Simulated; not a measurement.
The same path of AlCl₂H₆NSi (11 atoms, charge 0, multiplicity 1) was run twice with different band settings. Lost on the way: Al1–Si2, H5–N6. Made: Si2–H5.

These are results of RKS PBE0-D4/def2-SVP, not measurements.

Relaxed end points:

```xyz
11
Properties=species:S:1:pos:R:3
Al -0.630 -0.449 -0.525
Si 1.053 -1.279 1.031
Cl -0.296 -0.775 -2.614
Cl -2.679 -0.573 0.081
H 0.030 1.971 0.284
N -0.456 1.584 -0.528
H 2.445 -0.904 0.605
H 0.869 -0.690 2.403
H 1.023 -2.768 1.184
H 0.035 1.892 -1.371
H -1.395 1.990 -0.550
```

```xyz
11
Properties=species:S:1:pos:R:3
Al -0.914 0.145 -0.858
Si 1.201 -1.070 1.227
Cl 0.227 -1.044 -2.178
Cl -2.398 -0.778 0.319
H 0.497 0.124 0.610
N -0.951 1.888 -1.087
H 2.596 -1.038 0.715
H 1.154 -0.827 2.696
H 0.500 -2.323 0.862
H -0.357 2.398 -1.731
H -1.554 2.524 -0.577
```

Common settings: climbing image yes; spring 5.0 eV/Å²; optimiser quadratic models (default); start path through a guess of the saddle point; force threshold 0.05 eV/Å; iteration limit 60; end points relaxed.

| run | movable images |
| --- | --- |
| 1 | 5 |
| 2 | 3 |

**Question.** What does each run give, and how far can it be trusted?

**Answer.** Run 1: converged after 8 iterations, highest image 1.804 eV above the first end. Neighbouring images differ by up to 1.2 eV, so the band resolves the path poorly. A vibrational analysis at the climbing image gives one clearly imaginary mode, 1244i cm⁻¹: a first-order saddle point.
Run 2: converged after 10 iterations, highest image 1.803 eV above the first end. Neighbouring images differ by up to 1.5 eV, so the band resolves the path poorly. Another band between the same ends (5 images) ends at a top of the same energy, where a vibrational analysis finds 1 clearly imaginary mode. So few images can step over the top or miss a turn of the path.
The orbitals stay closed-shell, which can raise the energy where a bond breaks towards radicals; this wasn't checked here.

Wall time of the runs: PBE0-D4/def2-SVP relaxation (2 runs, 11 atoms), 43 to 45 s each; PBE0-D4/def2-SVP path search (2 runs, 11 atoms), 2.1 to 2.8 min each; PBE0-D4/def2-SVP vibrational analysis, 2.6 min. They ran on 2 threads of Arm Neoverse V1. Launch command: `dft run input.yaml --threads 2 --pin off --max-ram 3072MiB --backend cpu --events-out ev --progress --plain --runs-dir out`. The times give a sense of scale, and aren't a controlled comparison. The hosts were shared, so the times are rough. The program was a development build.
